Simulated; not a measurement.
`B[SiH](C)CO` → `BCO` + `C[SiH]`  (silylene formation by 1,1-elimination)

Computed with an electronic-structure code on PBE0-D4/def2-TZVP structures; ΔE is electronic, products minus reactants. CCSD(T)/CBS adds triple-zeta CCSD(T) − MP2 to the extrapolated MP2 energy (def2 sets, frozen cores). This one scheme is used for every species. One conformer a species, not always the lowest. Close contacts that the SMILES don't draw, and that count in the energies: O···B 1.68 Å in `BCO`.

| species | MP2/def2-QZVPP energy (Eh) |
| --- | --- |
| `B[SiH](C)CO` | -470.39145 |
| `BCO` | -140.91302 |
| `C[SiH]` | -329.40404 |

Q: Work out ΔE.

A: ΔE = (-140.91302) + (-329.40404) − (-470.39145) = 0.07439 Eh = +46.7 kcal/mol. CCSD(T)/CBS gives +45.2 kcal/mol.

Q: What do rigid-rotor, harmonic-oscillator terms from PBE0-D4/def2-TZVP frequencies (298.15 K, 1 bar) make of the CCSD(T)/CBS value? (An estimate is asked.)

A: The calculation gave: ΔZPE = -1.2 kcal/mol, ΔH = +44.0 kcal/mol, ΔS = 145 J/(mol·K), ΔG = +33.7 kcal/mol.

Largest T1 diagnostic among the species: 0.012.

From r2SCAN to r2SCAN0 (25 % exact exchange), in def2-TZVPP and without D4, ΔE moves by +0.9 kcal/mol. Leaving LDA and LC-ωPBE aside and taking each functional with its dispersion term where it has one, the values, not all of them listed here, spread over 7.0 kcal/mol, from BLYP-D4 to r2SCAN0-D4. LDA lies +4.2 kcal/mol from PBE without D4.

Wall-clock times of runs on species here (6 to 14 atoms): BLYP-D4/def2-TZVPP single point (3 runs), 1 to 2 s each on 2 to 4 threads; CCSD(T)/def2-QZVPP single point, 3.9 min on 2 threads. They ran on AMD EPYC 9B14 or Arm Neoverse V2 (where recorded). Some hosts were shared with other jobs. The program was a development build.
